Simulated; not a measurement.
Reactions of CH9BGeSi, SMILES `B[CH2][GeH2][SiH3]`.

Program: an electronic-structure code. Geometries: PBE0-D4/def2-TZVP. ΔE: electronic, gas phase. CCSD(T)/CBS adds triple-zeta CCSD(T) − MP2 to the extrapolated MP2 energy (def2 sets, frozen cores). This one scheme is used for every species, atoms too. DFT in def2-TZVPP. No spin–orbit coupling; open shells (•) take unrestricted orbitals. Spin–orbit coupling would lower the free atoms: a little for B, C, Si; clearly for Ge. For Ge outer-core shells are correlated without core-valence functions, so the limit isn't a true one: a few kJ/mol of doubt a bond, and 10 to 20 or more in all where bonds break to atoms. Scalar relativity is left out up to krypton. Each species was taken in one conformer, which may not be the lowest.

| reaction | PBE-D4 (eV) | CCSD(T)/CBS(def2) (eV) |
| --- | --- | --- |
| `B[CH2][GeH2][SiH3]` + `OC[SiH2]Cl` → `[SiH3]OC[SiH2]Cl` + `B[CH2][GeH3]` | -0.45 | -0.72 |
| `B[CH2][GeH2][SiH3]` + H₂O → `O[CH2][GeH2][SiH3]` + BH₃ | 1.54 | 1.52 |
| `B[CH2][GeH2][SiH3]` → `B[CH2][GeH3]` + `[SiH2]` | 2.77 | 2.63 |
| `B[CH2][GeH2][SiH3]` → B• + C• + Ge• + 9 H• + Si• | 42.79 | 42.88 |
| `B[CH2][GeH2][SiH3]` + HCl → `B[CH2][GeH2][Cl]` + SiH₄ | -0.46 | -0.59 |
| `B[CH2][GeH2][SiH3]` + `ClBCl` → `[SiH3][GeH2][B](Cl)Cl` + `BC` | 0.03 | 0.06 |
| `B[CH2][GeH2][SiH3]` + `BN[SiH2]F` → `BN([SiH3])[SiH2]F` + `B[CH2][GeH3]` | -0.02 | -0.23 |

Largest T1 diagnostic: 0.014, for `[SiH2]`.

Wall-clock times of runs on species here: CCSD(T)/def2-TZVPP single point (16 runs), 0.25 s to 4.9 min each. They ran on 2 to 4 threads of various AMD EPYC, Arm Neoverse and Intel Xeon processors (where recorded), plus one NVIDIA H100 GPU for one of the runs. Some shared hosts and GPUs; development build.
